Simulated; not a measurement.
Results of a calculation; reference values are marked as such.
Neutral berkelium, 97 electrons, occupied as [Rn] 5f9 7s2. Level of theory: scalar-relativistic Kohn-Sham, r2SCAN, spin-polarised, spherical densities, finite nucleus; open shells are filled with parallel spins first (spin-orbit coupling, left out, can overturn this in heavy ions); meta-GGA in the generalised Kohn-Sham scheme; Fermi nuclear charge, rms radius 5.82 fm (estimated from 0.836 A^(1/3) + 0.57 fm); hard spherical wall at 4 bohr (a radial shooting solver on a logarithmic mesh with Libxc functionals).

Unscreened Slater integrals over Kohn-Sham orbitals (eV). They are taken over the spin-up orbitals. Empty in this configuration: 6d.

integral    value
F0(7s,7s)  9.8387
F0(7s,5f)  11.859
G3(7s,5f)  1.1866
F0(7s,6p)  11.143
G1(7s,6p)  1.8183
F0(7s,6d)  10.331
G2(7s,6d)  4.0843
F0(5f,5f)  20.557
F2(5f,5f)  10.048
F4(5f,5f)  6.5041
F6(5f,5f)  4.7549
F0(5f,6p)  16.437
F2(5f,6p)  7.2559
G2(5f,6p)  4.9161
G4(5f,6p)  3.5831
F0(5f,6d)  13.114
F2(5f,6d)  4.6406
F4(5f,6d)  2.5363
G1(5f,6d)  2.7917
G3(5f,6d)  2.1123
G5(5f,6d)  1.5943
F0(6p,6p)  14.609
F2(6p,6p)  7.9723
F0(6p,6d)  12.339
F2(6p,6d)  6.2592
G1(6p,6d)  7.0182
G3(6p,6d)  4.4538
F0(6d,6d)  11.140
F2(6d,6d)  6.3782
F4(6d,6d)  4.4084

Derived for the open shells (J is the average intra-shell exchange parameter used in DFT+U). 5f: F4/F2 = 0.647, F6/F2 = 0.473, J = (286 F2 + 195 F4 + 250 F6)/6435 = 0.8284 eV.

Run time: the calculation behind this needed 0.37 s of wall time on one thread (processor not recorded).
